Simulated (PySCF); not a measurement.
Isomers of C5H5NO2. The calculation used PySCF, TDDFT PBE0/def2-SVPD, vertical, gas phase, core orbitals frozen in the response. Geometries: GFN2-xTB; one conformer of each isolated species. Triplets are in the Tamm–Dancoff approximation. 'Strongest' means the level of largest summed f among the lowest 6 singlets; it needn't be the same kind of state in each.

Question: Rank by computed HOMO–LUMO gap, lowest first.
A. `C=COC(=O)CC#N`
B. `COC(=O)/C=C/C#N`
C. `N#CC/C=C\C(=O)O`
D. `C=C(C#N)C(=O)OC`

Answer: B (5.92 eV), D (6.17 eV), C (6.45 eV), A (6.74 eV).

```
         SMILES  gap (eV)  strongest (eV)  f (S1)  first f ≥ 0.01 (nm)  T1 (eV)    S1 mainly
COC(=O)/C=C/C#N      5.92            5.55   0.000                  223     3.23  H-1→L (97%)
C=C(C#N)C(=O)OC      6.17            6.08   0.000                  217     3.38  H-1→L (96%)
N#CC/C=C\C(=O)O      6.45            6.16   0.001                  201     3.78    H→L (89%)
  C=COC(=O)CC#N      6.74            6.02   0.006                  206     4.18  H-1→L (90%)
```

H and L stand for HOMO and LUMO.

- `COC(=O)/C=C/C#N`: Löwdin shares by element: HOMO carbon 62% or more, nitrogen 21% (atoms not listed hold the other 17%); LUMO carbon 58% or more, nitrogen 12% (atoms not listed hold the other 30%).
- `C=C(C#N)C(=O)OC`: Löwdin shares by element: HOMO carbon 62% or more, nitrogen 23%; LUMO carbon 64% or more, nitrogen 7% (atoms not listed hold the other 29%).
- `N#CC/C=C\C(=O)O`: Löwdin shares by element: HOMO oxygen 62%, carbon 16% or more (atoms not listed hold the other 22%); LUMO carbon 64% or more, oxygen 13% or more (atoms not listed hold the other 22%).
- `C=COC(=O)CC#N`: Löwdin shares by element: HOMO carbon 66% or more, oxygen 23%; LUMO carbon 49% or more, oxygen 21% or more (atoms not listed hold the other 29%).

Timing: 4 timed runs behind this (TDDFT PBE0/def2-SVPD; inputs of 13 atoms) took 23 to 61 s of wall time each, on one thread of various AMD EPYC, Arm Neoverse and Intel Xeon processors. The hosts were shared with other jobs.
